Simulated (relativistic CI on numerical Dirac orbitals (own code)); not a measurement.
# Forbidden transitions in Bh⁴¹⁺

These numbers are calculated, not measured: Dirac-Coulomb-Breit CI, orbitals from a KLI potential per configuration, QED by a radiative potential, unscaled Slater integrals (own radial code, finite nucleus).

Configuration list (outside the closed core [Kr] 4d10): 4f14 5s2 5p4, 4f14 5s 5p5, 4f14 5s2 5p3 5d, 4f14 5p6, 4f14 5s2 5p3 5f, 4f14 5s 5p4 5d, 4f14 5s2 5p3 5g, 4f14 5s 5p4 5f, 4f14 5s2 5p2 5d 5f, 4f14 5s 5p4 5g, 4f13 5s2 5p5, 4f14 5p5 5d, 4f14 5s2 5p3 6s, 4f14 5s 5p3 5d2, 4f14 5s2 5p3 6p, 4f14 5p5 5f, 4f14 5s2 5p2 5f 6s, 4f14 5p5 6s, 4f14 5s 5p3 5d 6s, 4f14 5s 5p4 6s, 4f14 5s2 5p3 6d, 4f13 5s2 5p4 5d, 4f14 5s2 5p2 5d2, 4f14 5s2 5p 5d3, 4f14 5s2 5p 5d2 5f, 4f14 5s 5p2 5d3, 4f14 5s2 5p 5d2 5g, 4f14 5s 5p2 5d2 5f, 4f14 5p4 5d2, 4f14 5p3 5d3, 4f14 5p3 5d2 5f, 4f14 5p3 5d2 5g, 4f14 5s2 5p2 6s2, 4f14 5s2 5p 5d 6s2, 4f14 5s2 5p 5f 6s2, 4f14 5s 5p2 5d 6s2, 4f14 5s2 5p 5g 6s2, 4f14 5s 5p2 5f 6s2. Double excitations out of closed p, d and f shells are left out; levels of such configurations are missing from the list, as are those of other unlisted configurations, and high levels can miss mixing partners. These lack a partner that the ground configuration has and come out too high: 4f13 5s2 5p4 5d, 4f14 5s 5p4 5g, 4f14 5s2 5p3 6s, 4f14 5s2 5p3 6p, 4f14 5s 5p4 6s.

```csv
λ vac (nm),Lower,Upper,Type,A (s⁻¹),gf,Branching (%)
2.1110,4f14 5s2 5p4 3P_2 [1],4f13 5s2 5p5 3F_4 [189],E2,6.19e+08,3.72e-04,2.4
3.2167,4f14 5s2 5p3 5d 3F°_4 [7],4f14 5s2 5p3 5g 3H°_6 [149],E2,1.65e+09,3.32e-03,15.1
6.1530,4f14 5s2 5p3 5d 3F°_4 [7],4f14 5s2 5p3 5d 1F°_3 [44],M1,2.57e+07,1.02e-04,3.5
6.2574,4f14 5s2 5p3 5d 5D°_4 [32],4f14 5s2 5p3 5d 3F°_4 [147],M1,4.20e+07,2.22e-04,4.6
6.2783,4f14 5s2 5p4 3P_1 [9],4f14 5s2 5p4 3P_0 [45],M1,1.23e+08,7.26e-05,25.5
6.3738,4f14 5s2 5p4 3P_2 [1],4f14 5s2 5p4 1D_2 [10],E2,1.91e+07,5.82e-05,32.6
6.3738,4f14 5s2 5p4 3P_2 [1],4f14 5s2 5p4 1D_2 [10],M1,2.95e+07,8.99e-05,50.4
6.3902,4f14 5s2 5p4 1D_2 [10],4f14 5s2 5p4 3P_0 [45],E2,5.63e+07,3.44e-05,11.7
6.4080,4f14 5s2 5p3 5d 3D°_2 [3],4f14 5s2 5p3 5d 3G°_4 [22],E2,5.03e+06,2.79e-05,19.2
6.4572,4f14 5s2 5p3 5d 3F°_4 [7],4f14 5s2 5p3 5d 3G°_5 [34],M1,9.44e+06,6.49e-05,35.1
6.4572,4f14 5s2 5p3 5d 3F°_4 [7],4f14 5s2 5p3 5d 3G°_5 [34],E2,1.12e+07,7.70e-05,41.6
6.4892,4f14 5s2 5p4 3P_2 [1],4f14 5s2 5p4 3P_1 [9],E2,1.30e+07,2.47e-05,16.2
6.4892,4f14 5s2 5p4 3P_2 [1],4f14 5s2 5p4 3P_1 [9],M1,4.86e+07,9.20e-05,60.3
6.4970,4f14 5s2 5p3 5d 3F°_4 [7],4f14 5s2 5p3 5d 3F°_4 [33],M1,6.04e+06,3.44e-05,21.4
6.4970,4f14 5s2 5p3 5d 3F°_4 [7],4f14 5s2 5p3 5d 3F°_4 [33],E2,7.83e+06,4.46e-05,27.7
6.5207,4f14 5s2 5p3 5d 3F°_3 [6],4f14 5s2 5p3 5d 3G°_4 [22],M1,9.12e+06,5.23e-05,34.8
6.5207,4f14 5s2 5p3 5d 3F°_3 [6],4f14 5s2 5p3 5d 3G°_4 [22],E2,1.18e+07,6.77e-05,45.0
6.6339,4f14 5s2 5p4 1S_0 [2],4f14 5s2 5p4 1D_2 [10],E2,4.68e+06,1.54e-05,8.0
6.6344,4f14 5s2 5p3 5d 3D°_2 [8],4f14 5s2 5p3 5d 3F°_4 [33],E2,7.11e+06,4.22e-05,25.2
6.6555,4f14 5s2 5p3 5d 3F°_4 [7],4f14 5s2 5p3 5d 5D°_4 [32],E2,3.17e+06,1.90e-05,5.4
6.6555,4f14 5s2 5p3 5d 3F°_4 [7],4f14 5s2 5p3 5d 5D°_4 [32],M1,3.78e+07,2.26e-04,64.4
6.7168,4f14 5s2 5p4 3P_2 [1],4f14 5s2 5p3 5d 3F°_4 [7],M2,1.46e+04,8.89e-08,7.8
6.7590,4f14 5s2 5p4 1S_0 [2],4f14 5s2 5p4 3P_1 [9],M1,1.76e+07,3.62e-05,21.9
6.9244,4f14 5s2 5p3 5d 3D°_3 [11],4f14 5s2 5p3 5d 3G°_5 [34],E2,4.29e+06,3.39e-05,15.9
6.9702,4f14 5s2 5p3 5d 3D°_3 [11],4f14 5s2 5p3 5d 3F°_4 [33],E2,9.70e+05,6.36e-06,3.4
6.9702,4f14 5s2 5p3 5d 3D°_3 [11],4f14 5s2 5p3 5d 3F°_4 [33],M1,4.12e+06,2.70e-05,14.6
7.1529,4f14 5s2 5p3 5d 3D°_3 [11],4f14 5s2 5p3 5d 5D°_4 [32],E2,1.27e+06,8.74e-06,2.2
7.1529,4f14 5s2 5p3 5d 3D°_3 [11],4f14 5s2 5p3 5d 5D°_4 [32],M1,1.57e+07,1.08e-04,26.7
40.440,4f14 5s2 5p3 5d 3F°_3 [6],4f14 5s2 5p3 5d 3F°_4 [7],M1,1.73e+05,3.81e-05,91.8
162.58,4f14 5s2 5p4 3P_2 [1],4f14 5s2 5p4 1S_0 [2],E2,7.16e+00,2.84e-09,100.0
```

Terms are leading LS components. Brackets give the number of a level in order of energy, since labels repeat. The list gives strong lines, with weight on those to low levels, among the lowest 400 of 9325 levels, so that lines to higher ones, which can be the strongest, are missing. Levels whose partners in the same complex of configurations lie outside the list can be far off, and so can their lines. Rates are taken at the computed energies, electric ones in the length gauge.

At this charge energies of transitions that change n are usually good to better than 1 %, and those within a shell (Δn = 0) to a few per cent.

LS names give the leading component of a level, which can be under half, so a name can repeat, a term be missing and a line seem to break the LS rules.

Cost: the run behind this took 19 s on one thread of Arm Neoverse V2. The host was shared with other jobs.
